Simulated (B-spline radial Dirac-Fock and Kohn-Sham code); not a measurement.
## Scattering functions of Mt⁶⁹⁺

System: the Mt⁶⁹⁺ ion in the configuration [Kr] 4d4 (predicted ground configuration).

The run's input, task.json:

```json
{"items": [{
  "Z": 109,
  "q": 69,
  "cfg": [[1, 0, 2], [2, 0, 2], [2, 1, 6], [3, 0, 2], [3, 1, 6], [3, 2, 10], [4, 0, 2], [4, 1, 6], [4, 2, 4]],
  "A": 277,
  "rrms": 6.0196,
  "do": ["scatter"],
  "s": [0.0, 0.05, 0.1, 0.15, 0.2, 0.25, 0.3, 0.35, 0.4, 0.45, 0.5, 0.6, 0.7, 0.8, 0.9, 1.0, 1.1, 1.2, 1.4, 1.6, 1.8, 2.0, 2.5, 3.0, 3.5, 4.0, 5.0, 6.0],
  "pz": [0, 0.1, 0.14, 0.2, 0.28, 0.39, 0.55, 0.77, 1.1, 1.5, 2.1, 3.0, 4.2, 5.9, 8.3, 12.0, 16.0, 23.0, 32.0, 45.0, 63.0],
  "hv_scatter": [5000, 20000, 30000, 50000, 100000, 200000, 500000, 1000000]
}]}
```

Run with: `python xray_run.py task.json out`

Method: configuration-average Dirac-Fock orbitals. Computed with a radial B-spline solver. f₀ is the Fourier transform of the spherical electron density, S the Waller-Hartree incoherent function, and s = sin θ/λ. The electron scattering factor follows from the Mott-Bethe formula f_e = 0.023934 Å⁻¹·(Z − f₀)/s².

```csv
s (Å⁻¹),f₀,S,f_e (Å)
0,40.000,0.000,–
0.05,39.980,0.018,660.766
0.1,39.922,0.072,165.332
0.15,39.824,0.160,73.585
0.2,39.688,0.284,41.473
0.25,39.515,0.440,26.609
0.3,39.304,0.629,18.534
0.35,39.058,0.849,13.665
0.4,38.777,1.098,10.504
0.45,38.463,1.373,8.337
0.5,38.117,1.674,6.786
0.6,37.337,2.342,4.764
0.7,36.450,3.084,3.544
0.8,35.473,3.881,2.750
0.9,34.421,4.717,2.204
1,33.312,5.576,1.812
1.1,32.162,6.445,1.520
1.2,30.989,7.313,1.297
1.4,28.628,9.016,0.981
1.6,26.336,10.644,0.773
1.8,24.191,12.184,0.626
2,22.242,13.634,0.519
2.5,18.321,16.879,0.347
3,15.553,19.577,0.249
3.5,13.488,21.775,0.187
4,11.772,23.601,0.145
5,8.928,26.596,0.096
6,6.921,29.023,0.068
```

f₀ starts at the number of electrons, 40, and has fallen to half at s ≈ 2.29 Å⁻¹. The sum of ⟨r²⟩ over the electrons is 1.065 bohr². For an ion f_e diverges as s goes to zero, because of the net charge.
